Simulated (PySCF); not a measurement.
Cost of excited-state runs on `FC(F)(F)c1ccco1`, C₅H₃F₃O

Atoms are numbered as in `[F:1][C:2]([F:3])([F:4])[c:5]1[cH:6][cH:7][cH:8][o:9]1`; H(Xn) means a hydrogen on atom n.

PySCF with density fitting, on 1 thread of an Arm Neoverse V2, shared host. Command: `OMP_NUM_THREADS=1 python excited_run.py task.json out`

Problem. How long does each of these runs take, and how much memory?
- first hyperpolarisability, CAM-B3LYP/aug-cc-pVDZ; usual settings
- excited states, CAM-B3LYP/def2-TZVP; Tamm-Dancoff; spin-orbit couplings; 6 states; 5 triplets; quadratic response for 4 states
- excited states, CAM-B3LYP/aug-cc-pVDZ; two-photon moments; 8 states; quadratic response for 6 states; 0 triplets

Solution. 
| run | level | basis functions | wall time | peak memory (GiB) |
| --- | --- | --- | --- | --- |
| first hyperpolarisability | CAM-B3LYP/aug-cc-pVDZ | 234 | 38 s | 0.91 |
| excited states | CAM-B3LYP/def2-TZVP | 297 | 60 s | 1.2 |
| excited states | CAM-B3LYP/aug-cc-pVDZ | 234 | 53 s | 0.98 |

Times from a shared host are rough.
